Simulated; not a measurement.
A set of 12 reactions (ligand exchange), with CCSD(T)/CBS values in kJ/mol:

```
                                                            reaction      ΔE
                        `[SeH][SiH]1CS1` + PH₃ → `P[SiH]1CS1` + H₂Se    43.1
                  `BO[SiH2]Br` + `[SiH3]S` → `BO[SiH2]S[SiH3]` + HBr    26.8
          `[NH2][In]([SH])[SH]` + NH₃ → `[NH2][In]([NH2])[SH]` + H₂S    84.3
        `C[S][Mg][O][SiH3]` + `N#CO` → `N#CO[SiH3]` + `C[S][Mg][OH]`    31.8
                      `COB(N)S` + `O[SiH3]` → `NB(S)O[SiH3]` + CH₃OH    -3.9
`[Cl][Sn]([Cl])([Cl])[Br]` + NH₃ → `[NH2][Sn]([Cl])([Cl])[Cl]` + HBr    89.8
                       `CN(C)[SiH](N)F` + PH₃ → `N[SiH](F)P` + `CNC`    54.5
                 `C[SiH2]BN` + `O[SiH2]F` → `NBO[SiH2]F` + `C[SiH3]`  -138.0
                   `[GaH2][CH]1BO1` + `PS` → `S[PH][GaH2]` + `B1CO1`   -68.4
                                 `COB(N)S` + HBr → `NB(S)Br` + CH₃OH    30.0
                      `N[SiH2][TeH]` + `C=CS` → `C=CS[SiH2]N` + H₂Te    -1.6
                 `CO[SiH](Cl)C#N` + CH₃NH₂ → `CN[SiH](Cl)OC` + `C#N`   -33.4
```

Isolated molecules relaxed with PBE0-D4/def2-TZVP; ΔE leaves out vibrations. CBS: MP2 limit from def2 TZ/QZ plus the TZ coupled-cluster correction, frozen cores. This one scheme is used for every species. DFT in def2-TZVPP. B3LYP here is the variant with VWN-RPA as its local correlation; programs differ in this. def2 core potentials past Kr. For Br, Ga, In, Mg, Se, Sn, Te outer-core shells are correlated without core-valence functions, which leaves a few kJ/mol of doubt a bond. Scalar relativity is left out up to krypton. One conformer a species, not always the lowest. Close contacts that the SMILES don't draw, and that count in the energies: Ga···S 2.53 Å in `S[PH][GaH2]`.

Give the mean, mean absolute and largest difference (level minus CCSD(T)/CBS, kJ/mol) for: PBE-D4, B3LYP-D4, ωB97X-V, ωB97M-V, B2PLYP, r2SCAN, B3LYP, SCS-MP2/def2-TZVPP, CCSD(T)/def2-TZVPP, HF/def2-QZVPP, MP2/def2-QZVPP, SCS-MP2/def2-QZVPP, HF/CBS(def2), CCSD/CBS(def2). (An estimate is asked.)

Computed: 
```
             level  mean  mean absolute  largest
            PBE-D4  -1.0            5.6    -13.9
          B3LYP-D4   0.1            2.8      6.7
           ωB97X-V  -0.3            2.3      6.7
           ωB97M-V  -0.1            2.2      4.6
            B2PLYP   0.5            2.8     -6.5
            r2SCAN  -0.1            2.5     -6.5
             B3LYP   1.2            4.1      9.6
SCS-MP2/def2-TZVPP   0.1            3.5     -7.8
CCSD(T)/def2-TZVPP  -0.6            2.5     -9.3
     HF/def2-QZVPP   3.4            9.2    -28.3
    MP2/def2-QZVPP  -0.1            2.1     -4.8
SCS-MP2/def2-QZVPP   0.4            2.7     -7.5
      HF/CBS(def2)   3.5            9.2    -28.5
    CCSD/CBS(def2)   0.6            1.5      4.4
```

The largest T1 diagnostic in the set is 0.016, for `B1CO1` (customary mark 0.02).

CCSD(T)/CBS is a level of theory with its own doubt, and the functionals carry their triple-zeta basis error, so these figures describe this set and don't rank the functionals.

Wall-clock times of runs on species here (2 to 15 atoms): PBE-D4/def2-TZVPP single point (42 runs), 0.2 to 6.5 s each on 2 to 4 threads, plus one NVIDIA H100 GPU for 2 of the runs; B3LYP-D4/def2-TZVPP single point (42 runs), 0.25 to 15 s each on 2 to 4 threads, plus one NVIDIA H100 GPU for 2 of the runs; wB97X-V/def2-TZVPP single point (42 runs), 0.45 to 23 s each on 2 to 4 threads, plus one NVIDIA H100 GPU for 2 of the runs; CCSD(T)/def2-QZVPP single point (12 runs), 3 s to 5.6 min each on 2 to 4 threads, plus one NVIDIA H100 GPU for 2 of the runs; CCSD(T)/def2-TZVPP single point (42 runs), 0.3 s to 10 min each on 2 to 4 threads, plus one NVIDIA H100 GPU for 6 of the runs; PBE0-D4/def2-TZVP vibrational analysis (35 runs), 1.5 s to 8.9 min each on 2 to 4 threads, plus one NVIDIA H100 GPU for 2 of the runs. They ran on various AMD EPYC, Arm Neoverse and Intel Xeon processors (where recorded). Some hosts and some GPUs were shared, so the times are rough. The program was a development build.
